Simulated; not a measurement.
Reactions of FH₄IOSi₂ (`O[SiH](F)[SiH2]I`).

Gas-phase electronic energies from the program, PBE0-D4/def2-TZVP geometries. CBS: MP2 limit from def2 TZ/QZ plus the TZ coupled-cluster correction, frozen cores. This one scheme is used for every species, atoms too. Double bonds are as drawn, so ΔE can hold a change between cis and trans. DFT in def2-TZVPP. B3LYP here is the variant with VWN-RPA as its local correlation; programs differ in this. Open shells (•) are unrestricted, without spin–orbit coupling. Spin–orbit coupling would lower the free atoms: strongly for I. def2 core potentials past Kr. Bonds to Ge, I, Sn are less sure, by a few kJ/mol each and by 10 to 20 or more in all where they break to atoms, as the def2 sets lack core-valence functions. Scalar relativity is left out up to krypton. One conformer a species, not always the lowest.

```tsv
reaction	CCSD(T)/CBS(def2) (kJ/mol)
`O[SiH](F)[SiH2]I` + H₂O → `O[SiH](O)F` + `[SiH3]I`	-124
`O[SiH](F)[SiH2]I` + `[SH][GeH3]` → `O[SiH](F)[S][GeH3]` + `[SiH3]I`	-79
`O[SiH](F)[SiH2]I` → I• + `O[SiH](F)[SiH2]`•	349
`O[SiH](F)[SiH2]I` + NH₃ → `N[SiH2]I` + `O[SiH2]F`	-61
`O[SiH](F)[SiH2]I` + `N/C=C/[SiH3]` → `N/C=C\[SiH2]I` + `O[SiH](F)[SiH3]`	?
`O[SiH](F)[SiH2]I` + H₂S → `O[SiH](F)S` + `[SiH3]I`	?
`O[SiH](F)[SiH2]I` + `CB(O)[SiH2][SiH3]` → `CB(O)[SiH2]I` + `O[SiH](F)[SiH2][SiH3]`	0
`O[SiH](F)[SiH2]I` + `[CH3][SnH]([CH3])[CH3]` → `O[SiH](F)[SiH3]` + `[CH3][Sn]([CH3])([CH3])[I]`	-50
```

(1) Fill in the missing values. (An estimate is asked.)

Largest T1 diagnostic: 0.014, for `O[SiH](F)[SiH2]`•.

Answers

(1) The calculation gave: `O[SiH](F)[SiH2]I` + `N/C=C/[SiH3]` → `N/C=C\[SiH2]I` + `O[SiH](F)[SiH3]`: -4.1 kJ/mol; `O[SiH](F)[SiH2]I` + H₂S → `O[SiH](F)S` + `[SiH3]I`: -70.2 kJ/mol.

Wall-clock times of runs on species here (3 to 14 atoms): PBE0-D4/def2-TZVPP single point (20 runs), 0.2 to 7 s each on 2 to 4 threads, plus one NVIDIA H100 GPU for one of the runs; CCSD(T)/def2-TZVPP single point (20 runs), 0.3 s to 7.2 min each on 2 to 4 threads, plus one NVIDIA H100 GPU for 2 of the runs. They ran on various AMD EPYC, Arm Neoverse and Intel Xeon processors (where recorded). Some hosts and some GPUs were shared with other jobs. The program was a development build.
